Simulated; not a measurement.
Reactions of CH9AlOSi2 (`[CH3][Al]([SiH3])[O][SiH3]`).

Computed with an electronic-structure code on PBE0-D4/def2-TZVP structures; ΔE is electronic, products minus reactants. CCSD(T)/CBS is the MP2 limit (def2-TZVPP, def2-QZVPP) plus CCSD(T) − MP2 in def2-TZVPP, frozen cores. This one scheme is used for every species, atoms too. DFT in def2-TZVPP. No spin–orbit coupling; open shells (•) take unrestricted orbitals. Spin–orbit coupling would lower the free atoms: a little for Al, C, O, Si. Bonds to Br, Ge are less sure, by a few kJ/mol each and by 10 to 20 or more in all where they break to atoms, as the def2 sets lack core-valence functions. Scalar relativity is left out up to krypton. Each species was taken in one conformer, which may not be the lowest.

```csv
reaction,MP2/CBS(def2) (kJ/mol),PBE0-D4 (kJ/mol),B2PLYP (kJ/mol),ωB97M-V (kJ/mol)
`[CH3][Al]([SiH3])[O][SiH3]` + `[OH][GeH]([F])[F]` → `[F][GeH]([F])[O][SiH3]` + `[CH3][Al]([OH])[SiH3]`,11,13,12,12
`[CH3][Al]([SiH3])[O][SiH3]` + HBr → `[CH3][Al]([SiH3])[Br]` + `O[SiH3]`,-13,-14,-4,-8
`[CH3][Al]([SiH3])[O][SiH3]` → `[CH3][AlH][O][SiH3]` + `[SiH2]`,256,264,237,233
`[CH3][Al]([SiH3])[O][SiH3]` + `[CH3][AlH][BH]O` → `[CH3][Al]([SiH3])[BH]O` + `[CH3][AlH][O][SiH3]`,-4,-5,-4,-5
`[CH3][Al]([SiH3])[O][SiH3]` + `CC(=N)O` → `C/C(O)=N\[SiH3]` + `[CH3][Al]([OH])[SiH3]`,61,57,64,62
`[CH3][Al]([SiH3])[O][SiH3]` → Al• + C• + 9 H• + O• + 2 Si•,4711,4627,4627,4687
`[CH3][Al]([SiH3])[O][SiH3]` + H₂ → `[CH3][AlH][O][SiH3]` + SiH₄,-14,-4,-21,-20
`[CH3][Al]([SiH3])[O][SiH3]` → `[SiH3]C[O][AlH][SiH3]`,243,221,234,227
`[CH3][Al]([SiH3])[O][SiH3]` + `O=C[SiH2][SiH3]` → `[CH3][Al]([SiH3])[SiH3]` + `O=C[SiH2]O[SiH3]`,54,52,56,51
`[CH3][Al]([SiH3])[O][SiH3]` + HCl → `[CH3][Al]([SiH3])[Cl]` + `O[SiH3]`,-9,-12,-5,-8
```

Q: Give the CCSD(T)/CBS values in the same order. (An estimate is asked.)

A: The calculation gave: 11, -8, 244, -4, 64, 4698, -12, 233, 51, -6 kJ/mol.

Largest T1 diagnostic: 0.018, for Al•.

Wall-clock times of runs on species here (2 to 14 atoms): CCSD(T)/def2-QZVPP single point (5 runs), 0.15 to 12 s each on 2 threads; PBE0-D4/def2-TZVP vibrational analysis (16 runs), 0.15 s to 4.4 min each on 2 to 4 threads, plus one NVIDIA H100 GPU for one of the runs. They ran on various AMD EPYC, Arm Neoverse and Intel Xeon processors (where recorded). Some hosts and some GPUs were shared, and the program was a development build.
